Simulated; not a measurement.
`[NH2][Ge]1([OH])[CH2][O]1` + H–F → `[OH][Ge]1([F])[CH2][O]1` + NH₃ at 600 K and 1 bar (ligand exchange at a Ge–N bond).

Calculated with an electronic-structure code (gas phase, PBE0-D4/def2-TZVP geometries, no zero-point term in ΔE). CCSD(T)/CBS is the MP2 limit (def2-TZVPP, def2-QZVPP) plus CCSD(T) − MP2 in def2-TZVPP, frozen cores. This one scheme is used for every species. For Ge outer-core shells are correlated without core-valence functions, which leaves a few kJ/mol of doubt a bond. Scalar relativity is left out up to krypton. Each species was taken in one conformer, which may not be the lowest.

```
                    species  CCSD(T)/CBS energy (Eh)  H − E (kJ/mol)  S (J/(mol·K))
`[NH2][Ge]1([OH])[CH2][O]1`              -2322.22460           245.8          439.2
                        H–F               -100.39570            42.3          194.0
  `[OH][Ge]1([F])[CH2][O]1`              -2366.12191           175.4          413.1
                        NH₃                -56.50880           112.4          219.5
```

H − E and S are ideal-gas, rigid-rotor, harmonic terms from PBE0-D4/def2-TZVP, for one conformer and one mirror image of each species. 1 Eh = 2625.50 kJ/mol, R = 8.31446 J/(mol·K).

Q: By hand: ΔE, ΔH, ΔS and ΔG.

A: ΔE = (-2366.12191) + (-56.50880) − (-2322.22460) − (-100.39570) = -0.01041 Eh = -27.3 kJ/mol. Δ(H − E) = 175.4 + 112.4 − 245.8 − 42.3 = -0.3, so ΔH = -27.6 kJ/mol. ΔS = 413.1 + 219.5 − 439.2 − 194.0 = -0.6 J/(mol·K). ΔG = -27.6 − 600 × (-0.6)/1000 = -27.2 kJ/mol.

Q: By hand: the equilibrium constant, and the temperature at which ΔG would vanish if ΔH and ΔS stayed fixed.

A: log₁₀ K = −ΔG/(RT ln 10) = 2.4. ΔG = 0 at ΔH/ΔS = 46000 K, far beyond where these terms or the molecules hold.

The number of gas molecules stays the same, so ΔS is small and ΔH decides. A doubt of 5 kJ/mol in ΔE shifts log₁₀ K by 0.4 here. Other conformers and mirror images would add mixing entropy, several J/(mol·K) or more a flexible species. These are equilibria of isolated gas molecules and say nothing of rates. Largest T1 diagnostic: 0.013 (customary marks: 0.02 for closed shells, 0.045 for open ones).

Wall times of runs on species here (2 to 10 atoms): PBE0-D4/def2-TZVPP single point (4 runs), 0.15 to 4.6 s each on 2 to 4 threads; CCSD(T)/def2-QZVPP single point (2 runs), 0.75 to 10 s each on 2 threads; PBE0-D4/def2-TZVP relaxation (4 runs), 0.76 to 75 s each on 2 to 4 threads; MP2/def2-QZVPP single point (2 runs), 9.5 to 32 s each on 4 threads; CCSD(T)/def2-TZVPP single point (4 runs), 0.25 s to 2.8 min each on 2 to 4 threads; PBE0-D4/def2-TZVP vibrational analysis (4 runs), 1.2 s to 3.7 min each on 2 to 4 threads. They ran on AMD EPYC 7R13 or AMD EPYC 9R45 (where recorded). Some hosts were shared, and the program was a development build.
